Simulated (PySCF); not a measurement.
Species: (GeH3)3P, Ge3H9P.
Z-matrix (Å and degrees, PBE0-D3(BJ)/def2-TZVP geometry), rows numbered from 1:
```
Ge
P   1  2.3158
Ge  2  2.3156  1   96.23
Ge  2  2.3161  1   96.66  3   -97.14
H   1  1.5405  2  112.06  3    49.58
H   1  1.5371  2  108.48  3   170.24
H   1  1.5373  2  108.28  3   -71.01
H   3  1.5406  2  112.12  1   -48.53
H   3  1.5374  2  108.30  1    72.08
H   3  1.5371  2  108.35  1  -169.17
H   4  1.5374  2  108.10  1   168.20
H   4  1.5406  2  112.03  1    47.66
H   4  1.5370  2  108.44  1   -73.09
```

Computed at PBE0/pcSseg-2 (PySCF, non-relativistic), with Q(73Ge) = −0.196 b: Ge1, 73Ge (I = 9/2): χzz = -31.66 MHz, η = 0.025.

Task: Where would the pure quadrupole (NQR) lines of 73Ge at Ge1 fall for the rigid, isolated species?

Result: From the eigenvalues of H = χ/[4I(2I − 1)] × [3Iz² − I(I + 1) + η(Ix² − Iy²)], steps between neighbouring levels, labelled as for η = 0: ±1/2↔±3/2 1.327 MHz, ±3/2↔±5/2 2.636 MHz, ±5/2↔±7/2 3.957 MHz, ±7/2↔±9/2 5.276 MHz (germanium bonded to P and 3 H).

In a crystal, neighbours and librations shift these lines. Isolated species at its PBE0-D3(BJ)/def2-TZVP geometry, gas phase. The calculation is non-relativistic, for germanium too.

The run behind these numbers computed NMR shieldings as well. The run took 4.2 min wall, 5.7 min CPU on an Intel Xeon at 2.50 GHz with 2 threads, no GPU (shared host), and the process peaked at 2.6 GiB of memory.
